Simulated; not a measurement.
# Molecular dynamics of AlClFLi

Input file:

```yaml
crystal:
  periodic: [false, false, false]
  atoms:
    - { symbol: Li, position_ang: [-1.414973, 1.331276, 2.092282] }
    - { symbol: Al, position_ang: [0.002759, 0.16597, 0.231425] }
    - { symbol: F, position_ang: [0.597415, -1.503447, -0.18386] }
    - { symbol: Cl, position_ang: [0.92319, 1.667592, -1.207656] }
basis:
  gaussian: { orbitals: def2-SVP }
hamiltonian:
  xc: b3lyp
md:
  timestep: 1.0
  n_steps: 150
  ensemble: nvt_nose_hoover
  temperature: 300.0
  initial_velocities: maxwell_boltzmann
  seed: 528750
  nose_hoover: { tau: 300.0, chain_length: 3 }
scf:
  lower_state_search: "off"
```

Command:

```bash
$ dft run input.yaml --threads 1 --pin off --max-ram 2048MiB --backend cpu --events-out ev --progress --plain --runs-dir out
```

It goes on from the last frame of an earlier run, with new velocities.

Output, in part (one step line in 6, the closing report, with atoms numbered from 0):

```
md step     0: t =     0.00 fs  T =   300.0 K  F+E_penalty+E_count = -22037.29860581 eV  E_kin = 0.077556 eV  conserved = -22037.22104981 eV  (13 SCF iters)
md step     6: t =     6.00 fs  T =   581.0 K  F+E_penalty+E_count = -22037.37140528 eV  E_kin = 0.150195 eV  conserved = -22037.22120325 eV  (14 SCF iters)
md step    12: t =    12.00 fs  T =  1126.9 K  F+E_penalty+E_count = -22037.51345383 eV  E_kin = 0.291337 eV  conserved = -22037.22189290 eV  (19 SCF iters)
md step    18: t =    18.00 fs  T =   815.2 K  F+E_penalty+E_count = -22037.43331568 eV  E_kin = 0.210752 eV  conserved = -22037.22156938 eV  (20 SCF iters)
md step    24: t =    24.00 fs  T =   504.7 K  F+E_penalty+E_count = -22037.35311999 eV  E_kin = 0.130467 eV  conserved = -22037.22105007 eV  (13 SCF iters)
md step    30: t =    30.00 fs  T =   861.9 K  F+E_penalty+E_count = -22037.44740164 eV  E_kin = 0.222812 eV  conserved = -22037.22204726 eV  (21 SCF iters)
md step    36: t =    36.00 fs  T =   409.0 K  F+E_penalty+E_count = -22037.33059032 eV  E_kin = 0.105725 eV  conserved = -22037.22123817 eV  (20 SCF iters)
md step    42: t =    42.00 fs  T =   254.9 K  F+E_penalty+E_count = -22037.29098313 eV  E_kin = 0.065899 eV  conserved = -22037.22101330 eV  (13 SCF iters)
md step    48: t =    48.00 fs  T =   869.9 K  F+E_penalty+E_count = -22037.45144675 eV  E_kin = 0.224895 eV  conserved = -22037.22154866 eV  (20 SCF iters)
md step    54: t =    54.00 fs  T =  1200.3 K  F+E_penalty+E_count = -22037.53968915 eV  E_kin = 0.310300 eV  conserved = -22037.22200984 eV  (21 SCF iters)
md step    60: t =    60.00 fs  T =   573.7 K  F+E_penalty+E_count = -22037.37931518 eV  E_kin = 0.148309 eV  conserved = -22037.22115466 eV  (21 SCF iters)
md step    66: t =    66.00 fs  T =   426.8 K  F+E_penalty+E_count = -22037.34266029 eV  E_kin = 0.110330 eV  conserved = -22037.22128402 eV  (14 SCF iters)
md step    72: t =    72.00 fs  T =   651.4 K  F+E_penalty+E_count = -22037.40293210 eV  E_kin = 0.168408 eV  conserved = -22037.22172037 eV  (21 SCF iters)
md step    78: t =    78.00 fs  T =   405.4 K  F+E_penalty+E_count = -22037.34063475 eV  E_kin = 0.104805 eV  conserved = -22037.22125439 eV  (21 SCF iters)
md step    84: t =    84.00 fs  T =   395.8 K  F+E_penalty+E_count = -22037.33921422 eV  E_kin = 0.102327 eV  conserved = -22037.22111699 eV  (14 SCF iters)
md step    90: t =    90.00 fs  T =   904.6 K  F+E_penalty+E_count = -22037.47324239 eV  E_kin = 0.233866 eV  conserved = -22037.22142940 eV  (21 SCF iters)
md step    96: t =    96.00 fs  T =  1292.2 K  F+E_penalty+E_count = -22037.57841666 eV  E_kin = 0.334055 eV  conserved = -22037.22190191 eV  (21 SCF iters)
md step   102: t =   102.00 fs  T =   856.3 K  F+E_penalty+E_count = -22037.47033297 eV  E_kin = 0.221360 eV  conserved = -22037.22138930 eV  (21 SCF iters)
md step   108: t =   108.00 fs  T =   572.3 K  F+E_penalty+E_count = -22037.39991693 eV  E_kin = 0.147948 eV  conserved = -22037.22119302 eV  (15 SCF iters)
md step   114: t =   114.00 fs  T =   787.8 K  F+E_penalty+E_count = -22037.45970273 eV  E_kin = 0.203651 eV  conserved = -22037.22167865 eV  (20 SCF iters)
md step   120: t =   120.00 fs  T =   696.7 K  F+E_penalty+E_count = -22037.44013670 eV  E_kin = 0.180110 eV  conserved = -22037.22142174 eV  (21 SCF iters)
md step   126: t =   126.00 fs  T =   630.3 K  F+E_penalty+E_count = -22037.42660041 eV  E_kin = 0.162947 eV  conserved = -22037.22129076 eV  (14 SCF iters)
md step   132: t =   132.00 fs  T =   831.4 K  F+E_penalty+E_count = -22037.48314126 eV  E_kin = 0.214923 eV  conserved = -22037.22147193 eV  (21 SCF iters)
md step   138: t =   138.00 fs  T =   925.7 K  F+E_penalty+E_count = -22037.51367949 eV  E_kin = 0.239302 eV  conserved = -22037.22170283 eV  (21 SCF iters)
md step   144: t =   144.00 fs  T =   607.8 K  F+E_penalty+E_count = -22037.43651983 eV  E_kin = 0.157136 eV  conserved = -22037.22130480 eV  (14 SCF iters)
md step   150: t =   150.00 fs  T =   543.1 K  F+E_penalty+E_count = -22037.42365088 eV  E_kin = 0.140401 eV  conserved = -22037.22136161 eV  (14 SCF iters)
Total energy: -22037.42390559 eV, -809.8603910281 hartree
Atom 0 at    -1.579032     0.626552     2.339779 Å, force     0.202660     0.051768    -0.265589 eV/Å
Atom 1 at     0.054350     0.254581     0.225438 Å, force    -0.162824     2.258493    -0.191917 eV/Å
Atom 2 at     0.422141    -1.316510    -0.038166 Å, force     0.488515    -1.478802    -0.425852 eV/Å
Atom 3 at     1.009974     1.637928    -1.329632 Å, force    -0.528351    -0.831459     0.883357 eV/Å
Dipole moment:    -1.187552     0.122876     1.583247 e Å
```

The run went to its last step. The conserved energy stayed within 0.25 meV per atom of its start (net change -0.078 meV per atom), so the integration is sound. The mean temperature of the second half is 144 % above the set value. A run of 0.15 ps of so small a system gives no equilibrium averages.

The same pairs are bonded in the first frame and the last. Pairs count as bonded within 1.25 times the sum of covalent radii (0.12 Å more for H–H).

Last frame:

```xyz
4
Properties=species:S:1:pos:R:3
Li -1.579 0.627 2.340
Al 0.054 0.255 0.225
F 0.422 -1.317 -0.038
Cl 1.010 1.638 -1.330
```

Run time: 100 s on 1 thread of Intel(R) Xeon(R) 6975P-C (Granite Rapids), on a shared host, peak memory 0.12 GiB.
